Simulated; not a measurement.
Ionisation ladder of mercury, from Hg to Hg21+. Each ion is in the ground configuration listed by NIST, and IE = E(next ion) - E(this ion). All-electron calculation, Dirac Kohn-Sham, relativistic LDA (MacDonald-Vosko exchange, VWN5 correlation), spin-unpolarised, spherical densities, finite nucleus; open shells fill j = l - 1/2 first; Fermi nuclear charge, rms radius 5.4648 fm. Program: a radial shooting solver on a logarithmic mesh with Libxc functionals.

[
 {"species": "Hg", "configuration": "[Hg]", "E (hartree)": "-19605.9647", "IE, Delta-SCF (eV)": "10.996", "IE, NIST (eV)": "10.438", "kind": "exp.", "error (eV)": "+0.558"},
 {"species": "Hg+", "configuration": "[Xe] 4f14 5d10 6s1", "E (hartree)": "-19605.5606", "IE, Delta-SCF (eV)": "19.317", "IE, NIST (eV)": "18.757", "kind": "exp.", "error (eV)": "+0.560"},
 {"species": "Hg2+", "configuration": "[Xe] 4f14 5d10", "E (hartree)": "-19604.8507", "IE, Delta-SCF (eV)": "35.008", "IE, NIST (eV)": "34.49", "kind": "exp.", "error (eV)": "+0.518"},
 {"species": "Hg3+", "configuration": "[Xe] 4f14 5d9", "E (hartree)": "-19603.5642", "IE, Delta-SCF (eV)": "49.093", "IE, NIST (eV)": "48.6", "kind": "exp.", "error (eV)": "+0.543"},
 {"species": "Hg4+", "configuration": "[Xe] 4f14 5d8", "E (hartree)": "-19601.7600", "IE, Delta-SCF (eV)": "64.149", "IE, NIST (eV)": "61.2", "kind": "exp.", "error (eV)": "+2.949"},
 {"species": "Hg5+", "configuration": "[Xe] 4f14 5d7", "E (hartree)": "-19599.4026", "IE, Delta-SCF (eV)": "80.054", "IE, NIST (eV)": "76.6", "kind": "exp.", "error (eV)": "+3.454"},
 {"species": "Hg6+", "configuration": "[Xe] 4f14 5d6", "E (hartree)": "-19596.4607", "IE, Delta-SCF (eV)": "96.722", "IE, NIST (eV)": "93", "kind": "exp.", "error (eV)": "+3.722"},
 {"species": "Hg7+", "configuration": "[Xe] 4f14 5d5", "E (hartree)": "-19592.9062", "IE, Delta-SCF (eV)": "114.08", "IE, NIST (eV)": "114", "kind": "theory", "error (eV)": "+0.2"},
 {"species": "Hg8+", "configuration": "[Xe] 4f14 5d4", "E (hartree)": "-19588.7138", "IE, Delta-SCF (eV)": "135.11", "IE, NIST (eV)": "134", "kind": "theory", "error (eV)": "+1.1"},
 {"species": "Hg9+", "configuration": "[Xe] 4f14 5d3", "E (hartree)": "-19583.7486", "IE, Delta-SCF (eV)": "154.04", "IE, NIST (eV)": "153", "kind": "theory", "error (eV)": "+1.0"},
 {"species": "Hg10+", "configuration": "[Xe] 4f14 5d2", "E (hartree)": "-19578.0876", "IE, Delta-SCF (eV)": "173.53", "IE, NIST (eV)": "173", "kind": "theory", "error (eV)": "+0.5"},
 {"species": "Hg11+", "configuration": "[Xe] 4f14 5d1", "E (hartree)": "-19571.7107", "IE, Delta-SCF (eV)": "193.52", "IE, NIST (eV)": "193", "kind": "semi-emp.", "error (eV)": "+0.8"},
 {"species": "Hg12+", "configuration": "[Xe] 4f14", "E (hartree)": "-19564.5988", "IE, Delta-SCF (eV)": "276.34", "IE, NIST (eV)": "277", "kind": "semi-emp.", "error (eV)": "-0.6"},
 {"species": "Hg13+", "configuration": "[Kr] 4d10 4f14 5s2 5p5", "E (hartree)": "-19554.4434", "IE, Delta-SCF (eV)": "299.59", "IE, NIST (eV)": "307", "kind": "theory", "error (eV)": "-7.4"},
 {"species": "Hg14+", "configuration": "[Kr] 4d10 4f14 5s2 5p4", "E (hartree)": "-19543.4336", "IE, Delta-SCF (eV)": "323.19", "IE, NIST (eV)": "332", "kind": "theory", "error (eV)": "-8.8"},
 {"species": "Hg15+", "configuration": "[Kr] 4d10 4f14 5s2 5p3", "E (hartree)": "-19531.5567", "IE, Delta-SCF (eV)": "347.10", "IE, NIST (eV)": "357", "kind": "theory", "error (eV)": "-9.9"},
 {"species": "Hg16+", "configuration": "[Kr] 4d10 4f14 5s2 5p2", "E (hartree)": "-19518.8011", "IE, Delta-SCF (eV)": "397.10", "IE, NIST (eV)": "402", "kind": "theory", "error (eV)": "-4.9"},
 {"species": "Hg17+", "configuration": "[Kr] 4d10 4f14 5s2 5p1", "E (hartree)": "-19504.2080", "IE, Delta-SCF (eV)": "423.15", "IE, NIST (eV)": "429", "kind": "theory", "error (eV)": "-5.8"},
 {"species": "Hg18+", "configuration": "[Kr] 4d10 4f14 5s2", "E (hartree)": "-19488.6573", "IE, Delta-SCF (eV)": "507.43", "IE, NIST (eV)": "477", "kind": "theory", "error (eV)": "+30.4"},
 {"species": "Hg19+", "configuration": "[Kr] 4d10 4f13 5s2", "E (hartree)": "-19470.0096", "IE, Delta-SCF (eV)": "525.34", "IE, NIST (eV)": "530", "kind": "theory", "error (eV)": "-4.7"},
 {"species": "Hg20+", "configuration": "[Kr] 4d10 4f13 5s1", "E (hartree)": "-19450.7038", "IE, Delta-SCF (eV)": "553.17", "IE, NIST (eV)": "560", "kind": "theory", "error (eV)": "-6.8"},
 {"species": "Hg21+", "configuration": "[Kr] 4d10 4f13", "E (hartree)": "-19430.3750", "IE, Delta-SCF (eV)": "618.20", "IE, NIST (eV)": "590", "kind": "theory", "error (eV)": "+28.2"}
]

Reference values: NIST Atomic Spectra Database (exp. = measured, semi-emp. = semi-empirical, theory = theoretical value adopted there). Errors are taken from the NIST values before rounding. The ionisation energy per charge of the ion left behind rises most, in proportion, at Hg12+ ([Xe] 4f14), from 16.127 to 21.257 eV. Against the entries that are not theoretical the mean signed error is +2.7 % and the largest +5.3 %. Spin polarisation and multiplet splitting are left out, so open shells lie too high by an amount that depends on their filling.

Beside tabulated values, note that spin-unpolarised runs miss the spin-polarisation part of the exchange energy of open shells.

Cost: 23 timed runs behind this needed 0.18 to 0.22 s of wall time each (median 0.21 s), on one thread (processor not recorded).
